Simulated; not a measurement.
Polarisability of the neptunium ion Np3+, [Rn] 5f4, at imaginary frequency. All-electron calculation, scalar-relativistic Kohn-Sham, LB94 model potential, spin-polarised, spherical densities, finite nucleus; open shells are filled with parallel spins first (spin-orbit coupling, left out, can overturn this in heavy ions); Fermi nuclear charge, rms radius 5.7436 fm. Program: a radial shooting solver on a logarithmic mesh with Libxc functionals. Response by self-consistent Sternheimer equations with the Hartree and adiabatic LDA kernel, the relativistic mass of each level held fixed and spin-orbit coupling left out.

w (hartree),alpha1(iw) (bohr^3)
0.00266,10.20
0.0143,10.19
0.0360,10.13
0.0697,9.956
0.118,9.591
0.186,9.027
0.280,8.330
0.413,7.529
0.605,6.545
0.892,5.281
1.35,3.793
2.12,2.344
3.59,1.203
6.94,0.4636
17.5,0.1067

Static values: alpha1 = 10.20 bohr^3 (1.512 angstrom^3; uncoupled 21.44).

The calculation behind this took 1.9 s of wall time on one thread (processor not recorded).
